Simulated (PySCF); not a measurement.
A species of formula C10H8N2 has this rotational fingerprint, computed with PBE0/pcSseg-1 in PySCF (dipole) on a GFN2-xTB geometry, gas phase:

- Rotational constants: A = 2984, B = 596.3, C = 497.0 MHz
- Dipole components: |μa| = 0.00 D, |μb| = 0.00 D, |μc| = 0.00 D
- Inertial defect: 0.00 u·Å²
- κ: -0.92

Question: Which candidate fits, each taken in the one conformer that was computed?
A. `[CH2:1]=[N:2][c:3]1[cH:4][cH:5][cH:6][c:7]2[cH:8][cH:9][cH:10][n:11][c:12]12` with C1–N2–C3–C4 138°
B. `[CH:1]#[C:2][c:3]1[n:4][n:5][cH:6][c:7]([CH2:8][CH3:9])[c:10]1[C:11]#[CH:12]` with C6–C7–C8–C9 92°
C. `[cH:1]1[cH:2][cH:3][c:4](-[c:5]2[cH:6][cH:7][cH:8][cH:9][n:10]2)[n:11][cH:12]1` with C3–C4–C5–C6 180°
D. `[cH:1]1[cH:2][n:3][cH:4][c:5](-[c:6]2[cH:7][cH:8][n:9][cH:10][cH:11]2)[cH:12]1` with C4–C5–C6–C7 -139° (3,4'-bipyridine)

Answer: C. It is c1ccc(-c2ccccn2)nc1, a near-prolate asymmetric top, point group C2h. The candidates at the same level (rigid rotor, commonest isotopes):

| SMILES | A (MHz) | B (MHz) | C (MHz) | μa (D) | μb (D) | μc (D) | Δ (u·Å²) | point group | rotor |
| --- | --- | --- | --- | --- | --- | --- | --- | --- | --- |
| c1ccc(-c2ccccn2)nc1 | 2984 | 596.3 | 497.0 | 0.00 | 0.00 | 0.00 | 0.00 | C2h | near-prolate asymmetric top |
| C=Nc1cccc2cccnc12 | 1428 | 1088 | 624.3 | 1.86 | 0.49 | 1.24 | -8.99 | C1 | asymmetric top |
| c1cncc(-c2ccncc2)c1 | 3023 | 554.9 | 487.0 | 1.36 | 1.80 | 0.67 | -40.08 | C1 | near-prolate asymmetric top |
| C#Cc1nncc(CC)c1C#C | 1353 | 883.3 | 562.9 | 2.59 | 4.15 | 0.35 | -47.77 | C1 | asymmetric top |

`C=Nc1cccc2cccnc12` has B 82 % too high; `C#Cc1nncc(CC)c1C#C` has A 55 % too low; `c1cncc(-c2ccncc2)c1` has B 7 % too low. No structure here is proved a minimum.

Time and hardware: 4 timed runs behind this (PBE0/pcSseg-1 NMR shielding; inputs of 20 atoms) needed 56 s to 1.7 min of wall time each, on one thread (processor not recorded).
